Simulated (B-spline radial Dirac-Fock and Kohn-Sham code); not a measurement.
**Binding energies of Fm¹⁶⁺ at several levels of theory**

System: Fm¹⁶⁺, [Xe] 4f14 5d10 5f4 6s2.

The density-functional columns are spherical, spin-unpolarised Dirac-Kohn-Sham results without Breit or QED terms: −ε is minus the orbital energy of the initial state and ΔSCF the difference of two total energies. The reference in the last column comes from multi-electron Dirac-Fock with separately optimised hole states, Breit and Lamb-shift corrections added in first order. All numbers are from an atomic code on a B-spline grid, in eV; a selection of levels is shown. For the 1s level of heavy atoms much of the gap between ΔSCF and the reference is the Breit and QED part, -991.4 eV here; for other levels the error of the functional can be larger.

| level | LDA −ε | LDA ΔSCF | Dirac-Fock |
| --- | --- | --- | --- |
| K | 142360.9 | 143258.6 | 142260.3 |
| L1 | 27733.3 | 27914.9 | 27925.7 |
| L2 | 26881.5 | 27120.8 | 26981.9 |
| L3 | 21041.6 | 21217.7 | 21207.5 |
| M1 | 7422.0 | 7482.3 | 7556.8 |
| M2 | 7021.6 | 7087.0 | 7126.8 |
| M3 | 5646.8 | 5701.9 | 5756.6 |
| M4 | 5012.2 | 5077.7 | 5096.2 |
| M5 | 4747.8 | 4810.1 | 4835.9 |
| N1 | 2212.0 | 2242.2 | 2296.2 |
| N2 | 2024.9 | 2055.3 | 2096.5 |
| N3 | 1650.5 | 1677.9 | 1720.4 |
| N4 | 1353.6 | 1381.5 | 1407.9 |
| N5 | 1287.0 | 1314.2 | 1341.0 |
| N6 | 896.0 | 924.6 | 927.6 |
| N7 | 877.4 | 905.7 | 909.6 |
| O1 | 747.3 | 765.0 | 783.1 |
| O2 | 668.8 | 686.2 | 697.3 |
| O3 | 567.7 | 583.6 | 597.6 |
| O4 | 450.3 | 465.4 | 467.4 |
| O5 | 434.4 | 449.1 | 451.8 |
| O6,7 | 295.2 | 308.3 | 305.5 |
| P1 | 330.6 | 341.1 | 334.2 |

Values without a named source are computed, but for edge energies of neutral atoms, which are taken from tables.
